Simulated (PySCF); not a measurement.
Identify the unknown among the candidates.

All candidates are C5H8N2O.

| technique | computed result |
| --- | --- |
| 13C NMR | chemical shifts (computed TMS as zero) by class: 169.0 (1 C), 133.3 (1 C), 98.5 (1 C), 56.9 (1 C), 39.2 (1 C) ppm [GIAO PBE0/pcSseg-1] |
| Rotational structure | rotational constants A, B, C: 4.733, 1.544, 1.181 GHz [GFN2-xTB] |
| 1H NMR | chemical shifts (computed TMS as zero) by class: 7.14 (1 H), 5.85 (1 H), 3.99 (3 H), 3.88 (3 H) ppm [GIAO PBE0/pcSseg-1] |
| Dipole | 2.21 D [PBE0/def2-SVPD] |
| UV, first state | lowest singlet excitation: 5.94 eV (209 nm, f = 0.118) [TDDFT PBE0/def2-SVPD] |
| Triplet | lowest triplet excitation (Tamm–Dancoff): 4.52 eV [TDA PBE0/def2-SVPD] |

Electronic properties: PySCF, gas phase, density fitting. Levels stand in brackets. Isolated species at its GFN2-xTB geometry (one conformer only). NMR classes are plain means over equivalent atoms (diastereotopic ones count apart unless rotation or inversion swaps them), as if these changed places fast.

Question: Which candidate is it?
A. `COc1ccn(C)n1`
B. `CC(C)c1nnco1`
C. `C=C/N=C/CC(N)=O`
D. `CCc1nnc(C)o1`

Answer: A. It is `COc1ccn(C)n1`. Numbering: `[CH3:1][O:2][c:3]1[cH:4][cH:5][n:6]([CH3:7])[n:8]1`. Its formula, C5H8N2O, gives 3 degrees of unsaturation: 1 ring and 2 π bonds in the structure found (Kekulé form). 5 carbons fall into 5 classes; from least to most shielded: aromatic carbon bearing oxygen [C3] (169.0 ppm), aromatic CH next to a ring nitrogen [C5] (133.3 ppm), aromatic CH carbon [C4] (98.5 ppm), methoxy carbon [C1] (56.9 ppm), N-methyl carbon [C7] (39.2 ppm). Hydrogen classes from least to most shielded: 1 H on an aromatic CH next to a ring nitrogen, C5 (7.14 ppm), 1 H on an aromatic CH carbon, C4 (5.85 ppm), 3 H on a methoxy carbon, C1 (3.99 ppm), 3 H on an N-methyl carbon, C7 (3.88 ppm). By its constants the optimised geometry is an asymmetric top.

The others, at the same levels:
- `CCc1nnc(C)o1` fails: its computed 13C shifts are 175.0 (1 C), 169.7 (1 C), 24.2 (1 C), 16.5 (1 C), 13.6 (1 C) ppm, 1H shifts are 2.94 (2 H), 2.60 (3 H), 1.32 (3 H) ppm and lowest singlet excitation is 5.74 eV (216 nm, f = 0.000) (against 5.94 eV).
- `CC(C)c1nnco1` fails: it has 4 carbon classes against 5; its computed 13C shifts are 179.9 (1 C), 156.5 (1 C), 30.7 (1 C), 25.2 (2 C) ppm, 1H shifts are 8.09 (1 H), 3.10 (1 H), 1.52 (6 H) ppm and smallest rotational constant is 1.435 GHz (against 1.181 GHz).
- `C=C/N=C/CC(N)=O` fails: its computed 13C shifts are 169.4 (1 C), 167.8 (1 C), 152.6 (1 C), 125.0 (1 C), 45.7 (1 C) ppm, 1H shifts are 8.70 (1 H), 8.15 (1 H), 7.08 (1 H), 5.93 (1 H), 5.48 (1 H), 4.41 (1 H), 3.24 (2 H) ppm and rotational constant A is 5.268 GHz (against 4.733 GHz).

Each candidate is one conformer, not necessarily the lowest. The conformers computed, where there is a choice (atom-mapped SMILES and torsion angles):
- `[CH3:1][O:2][c:3]1[cH:4][cH:5][n:6]([CH3:7])[n:8]1`: C1–O2–C3–C4 180°
- `[CH3:1][CH2:2][c:3]1[n:4][n:5][c:6]([CH3:7])[o:8]1`: C1–C2–C3–N4 -104°
- `[CH3:1][CH:2]([CH3:3])[c:4]1[n:5][n:6][cH:7][o:8]1`: C1–C2–C4–N5 61°
- `[CH2:1]=[CH:2]/[N:3]=[CH:4]/[CH2:5][C:6]([NH2:7])=[O:8]`: C1–C2–N3–C4 -179°, N3–C4–C5–C6 -57°, C4–C5–C6–N7 53°, H–N7–C6–C5 -16°, H–N7–C6–C5 -174°

Run times: 8 timed runs behind this (inputs of 16 atoms) needed 23 s to 1.9 min of wall time each (median 64 s), on one thread of various AMD EPYC and Arm Neoverse processors (where recorded). Among them: PBE0/pcSseg-1 NMR shielding (4 runs), 23 to 76 s each; TDDFT PBE0/def2-SVPD (2 runs), 55 s to 1.7 min each. Each time covers all that its run computed. Some hosts were shared with other jobs, which can slow a run.
